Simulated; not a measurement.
All-electron atom: Re V in [Xe] 4f14 5d3 (the NIST ground configuration).

All-electron calculation, scalar-relativistic Kohn-Sham, exchange-only LDA, spin-polarised, spherical densities, finite nucleus; open shells are filled with parallel spins first (spin-orbit coupling, left out, can overturn this in heavy ions); Fermi nuclear charge, rms radius 5.3698 fm. Program: a radial shooting solver on a logarithmic mesh with Libxc functionals.

Energy parts (hartree):
| part | energy |
|---|---|
| total | -16668.9070 |
| kinetic | 18415.0926 |
| electron-nucleus | -41161.5882 |
| Hartree | 6389.3952 |
| exchange | -311.8066 |

Orbitals (lengths in bohr, moments of r in powers of bohr):
orbital	occ.	eigenvalue (hartree)	<r^4>	<r^2>
1s down	1	-2631.937	5.471e-07	0.0004486
1s up	1	-2631.937	5.471e-07	0.0004486
2s up	1	-457.7058	0.00008187	0.006885
2s down	1	-457.6990	0.00008186	0.006885
2p up	3	-399.9117	0.00006459	0.005711
2p down	3	-399.9061	0.00006459	0.005711
3s up	1	-107.1590	0.003002	0.04465
3s down	1	-107.1562	0.003002	0.04465
3p up	3	-90.10994	0.003238	0.04545
3p down	3	-90.10693	0.003238	0.04545
3d up	5	-70.71259	0.002497	0.03766
3d down	5	-70.70785	0.002497	0.03766
4s up	1	-23.58567	0.06990	0.2195
4s down	1	-23.57907	0.06986	0.2195
4p up	3	-17.98892	0.09325	0.2502
4p down	3	-17.98217	0.09313	0.2501
4d up	5	-10.95697	0.1355	0.2901
4d down	5	-10.94849	0.1349	0.2897
5s up	1	-4.73375	2.072	1.193
5s down	1	-4.66674	2.016	1.178
5p up	3	-3.31588	3.817	1.597
5p down	3	-3.22964	3.691	1.570
4f up	7	-3.14720	0.3948	0.4186
4f down	7	-3.13092	0.3765	0.4119
5d up	3	-1.68607	13.97	2.956
5d down	0	-1.57309	13.98	2.932
6s up	0	-1.46268	54.53	6.239
6s down	0	-1.35211	59.39	6.471
6p up	0	-1.11714	105.6	8.662
6p down	0	-1.02489	122.3	9.266

The highest occupied level is 5d up at -45.880 eV. For comparison, the ionisation energy in NIST's Atomic Spectra Database is 52 eV (theoretical). In exact Kohn-Sham theory the highest level is minus the ionisation energy, but local and semilocal functionals leave it too shallow, through self-interaction and a potential that decays too fast; potentials with the right tail come closer. Summed over all electrons, <r^2> = 32.18 bohr^2, which gives a Langevin (diamagnetic) susceptibility term of -25.5 x 10^-6 cm^3/mol. The electron density at the nucleus is 1.642e+06 e/bohr^3 (large components only). The spin density at the nucleus is -18.65 e/bohr^3 (1s -0.22, 2s -1.07, 3s 0.00, 4s 0.60, 5s -17.96).

The run behind this needed 0.36 s of wall time on one thread (processor not recorded).
